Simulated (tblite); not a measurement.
Compound: C6H9BrF2Si.
SMILES with atom numbers: `[F:1][CH:2]=[C:3]1[CH2:4][CH:5]([C@H:6]([Br:7])[SiH2:8][F:9])[CH2:10]1` (hydrogens: H11 on C2; H12, H13 on C4; H14 on C5; H15 on C6; H16, H17 on Si8; H18, H19 on C10)

Computed with GFN2-xTB (tblite), gas phase: L-BFGS steps from a force-field or distance-geometry start until the largest atomic force falls under 0.01 eV/Å.

Step 38: E = -891.0241 eV
```
atom  x, y, z in Å  |  force x, y, z in eV/Å
F1      3.8961   -0.6949    0.1457   -0.018  -0.031   0.006
C2      3.1088    0.1226   -0.5844    0.018   0.014   0.012
C3      1.8009    0.1427   -0.4431    0.002   0.031   0.027
C4      0.7223    0.9887   -1.0577   -0.017  -0.012   0.012
C5     -0.2287    0.4913    0.0546   -0.019  -0.021   0.008
C6     -1.5710   -0.0733   -0.3484   -0.009  -0.015   0.024
Br7    -2.6500    1.3737   -1.1628   -0.018   0.002  -0.010
Si8    -2.5500   -0.7637    1.1473    0.021   0.009  -0.034
F9     -2.3675    0.3475    2.2928   -0.029  -0.013   0.002
C10     0.8315   -0.5506    0.4750   -0.002   0.016  -0.009
H11     3.6827    0.7363   -1.2622   -0.013   0.001  -0.034
H12     0.9069    2.0611   -1.0904    0.007  -0.020  -0.008
H13     0.4347    0.6523   -2.0545   -0.018   0.012   0.002
H14    -0.3769    1.2555    0.8204    0.053  -0.009   0.001
H15    -1.4609   -0.8035   -1.1520    0.017   0.004   0.031
H16    -1.9121   -1.9593    1.6676    0.026  -0.023  -0.001
H17    -3.9689   -0.8560    0.8732   -0.011   0.032  -0.030
H18     0.5939   -1.5623    0.1410   -0.002   0.017   0.032
H19     1.0984   -0.5803    1.5303    0.012   0.008  -0.033
```

Step 39: E = -891.0247 eV
```
atom  x, y, z in Å  |  force x, y, z in eV/Å
F1      3.8936   -0.7000    0.1420   -0.009  -0.027   0.012
C2      3.1085    0.1220   -0.5853    0.009  -0.002   0.004
C3      1.8007    0.1437   -0.4423    0.010   0.047   0.014
C4      0.7226    0.9904   -1.0566   -0.038  -0.006   0.019
C5     -0.2293    0.4923    0.0553   -0.009  -0.016   0.013
C6     -1.5699   -0.0754   -0.3477   -0.008   0.030  -0.009
Br7    -2.6501    1.3711   -1.1682   -0.004  -0.020   0.002
Si8    -2.5500   -0.7638    1.1460    0.002  -0.013  -0.010
F9     -2.3698    0.3448    2.2942   -0.022  -0.006   0.001
C10     0.8313   -0.5486    0.4764    0.012   0.014  -0.011
H11     3.6834    0.7324   -1.2654   -0.019   0.002  -0.026
H12     0.9055    2.0634   -1.0869    0.012  -0.029  -0.014
H13     0.4344    0.6550   -2.0537   -0.012   0.016   0.005
H14    -0.3775    1.2562    0.8212    0.046  -0.008  -0.001
H15    -1.4557   -0.8049   -1.1508    0.006  -0.004   0.026
H16    -1.9115   -1.9599    1.6661    0.021  -0.018  -0.005
H17    -3.9698   -0.8542    0.8744   -0.003   0.029  -0.034
H18     0.5951   -1.5605    0.1424   -0.005   0.011   0.039
H19     1.0987   -0.5762    1.5314    0.011   0.000  -0.027
```

Step 40: E = -891.0252 eV
```
atom  x, y, z in Å  |  force x, y, z in eV/Å
F1      3.8909   -0.7056    0.1385   -0.004  -0.016   0.011
C2      3.1084    0.1213   -0.5862   -0.004  -0.015  -0.005
C3      1.8006    0.1455   -0.4412    0.014   0.048  -0.002
C4      0.7222    0.9920   -1.0550   -0.042   0.003   0.017
C5     -0.2300    0.4929    0.0562    0.006  -0.002   0.013
C6     -1.5689   -0.0770   -0.3474   -0.006   0.061  -0.032
Br7    -2.6507    1.3678   -1.1735    0.008  -0.036   0.011
Si8    -2.5497   -0.7642    1.1444   -0.019  -0.034   0.018
F9     -2.3722    0.3420    2.2954   -0.016  -0.003  -0.002
C10     0.8313   -0.5463    0.4776    0.023   0.008  -0.008
H11     3.6835    0.7284   -1.2693   -0.020   0.000  -0.013
H12     0.9045    2.0652   -1.0832    0.012  -0.027  -0.017
H13     0.4338    0.6585   -2.0528   -0.007   0.015   0.008
H14    -0.3775    1.2567    0.8221    0.034  -0.003   0.003
H15    -1.4501   -0.8066   -1.1494   -0.006  -0.012   0.018
H16    -1.9103   -1.9607    1.6645    0.013  -0.009  -0.011
H17    -3.9706   -0.8516    0.8748    0.008   0.024  -0.037
H18     0.5960   -1.5586    0.1450   -0.005   0.002   0.037
H19     1.0991   -0.5719    1.5320    0.012  -0.005  -0.011
```

Question: Estimate the geometry and energy of step 41. (The exact step hangs on the optimiser's Hessian estimate; all steps are aligned on step 40, rigid shifts and turns removed.)

Answer: E = -891.0258 eV, largest force 0.075 eV/Å
```
atom  x, y, z in Å  |  force x, y, z in eV/Å
F1      3.8877   -0.7129    0.1341   -0.003   0.001   0.005
C2      3.1081    0.1197   -0.5877   -0.018  -0.025  -0.017
C3      1.8005    0.1484   -0.4399    0.014   0.031  -0.016
C4      0.7211    0.9945   -1.0526   -0.026   0.012   0.007
C5     -0.2310    0.4937    0.0575    0.018   0.016   0.010
C6     -1.5681   -0.0783   -0.3479   -0.003   0.066  -0.035
Br7    -2.6515    1.3626   -1.1801    0.016  -0.043   0.015
Si8    -2.5495   -0.7653    1.1427   -0.031  -0.043   0.036
F9     -2.3743    0.3391    2.2961   -0.010  -0.002  -0.005
C10     0.8315   -0.5434    0.4790    0.026   0.002   0.000
H11     3.6831    0.7234   -1.2743   -0.018  -0.004   0.002
H12     0.9038    2.0673   -1.0784    0.009  -0.013  -0.018
H13     0.4331    0.6640   -2.0515   -0.004   0.009   0.010
H14    -0.3776    1.2572    0.8233    0.016   0.004   0.012
H15    -1.4435   -0.8091   -1.1476   -0.018  -0.014   0.011
H16    -1.9087   -1.9621    1.6626    0.003   0.001  -0.017
H17    -3.9713   -0.8482    0.8748    0.016   0.017  -0.039
H18     0.5968   -1.5563    0.1494   -0.001  -0.008   0.029
H19     1.0997   -0.5665    1.5329    0.015  -0.007   0.010
```

The energy changes by -0.0005 eV. The first-order estimate −F·Δx gives -0.0008 eV and the mean of the old and new forces, exact on a quadratic surface, -0.0006 eV. The step makes an angle of 76° with the force vector and moves no atom by more than 0.009 Å.

The cost below is that of the whole relaxation. Hardware: Intel Xeon at 2.50 GHz, one thread, on a shared host. Cost: 2.7 s of wall time.
